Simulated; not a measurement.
Results of a calculation; reference values are marked as such.
Ar IV, configuration [Ne] 3s1.75 3p3 4s0.25 (fractional occupations, a model configuration).

Code: a radial shooting solver on a logarithmic mesh with Libxc functionals. Model: non-relativistic Kohn-Sham, PBEsol, spin-polarised, spherical densities, point nucleus; open shells are filled with parallel spins first.

Energy parts (eV):
total: -14235.701
kinetic: 14220.150
electron-nucleus: -33193.800
Hartree: 5516.182
exchange-correlation: -778.233

Orbitals (lengths in bohr, moments of r in powers of bohr; r(max) is where P^2 peaks):
orbital  occ.  eigenvalue (eV)      <r>      <r^4>     <r^2>   r(max)
1s up       1        -3154.281  0.08629  0.0002572   0.01000  0.05659
1s down     1        -3153.381  0.08627  0.0002570  0.009999  0.05659
2s up       1        -344.7786   0.4162    0.07561    0.2055   0.3406
2s down     1        -343.8995   0.4157    0.07472    0.2048   0.3408
2p up       3        -280.4807   0.3767    0.06560    0.1763   0.2810
2p down     3        -279.3161   0.3763    0.06467    0.1756   0.2814
3s up       1         -68.8059    1.283      5.512     1.883    1.132
3s down  0.75         -63.3667    1.295      5.854     1.924    1.131
3p up       3         -53.3203    1.375      7.799     2.189    1.190
3p down     0         -48.0907    1.399      8.662     2.282    1.193
3d up       0         -30.7951    1.602      17.57     3.068    1.281
3d down     0         -26.3093    1.689      22.90     3.449    1.308
4s up    0.25         -22.8402    3.080      163.6     10.67    2.868
4p up       0         -18.7038    3.444      259.2     13.39    3.205

The highest occupied level is 4s up at -22.840 eV. The configuration is held as typed, so some empty levels lie below it. The density falls to 0.001 e/bohr^3 at r = 3.29 bohr. Spin moment in Bohr magnetons: 3.5. Virial ratio -V/T = 2.00109.

The run behind this took 0.13 s of wall time on one thread (processor not recorded).
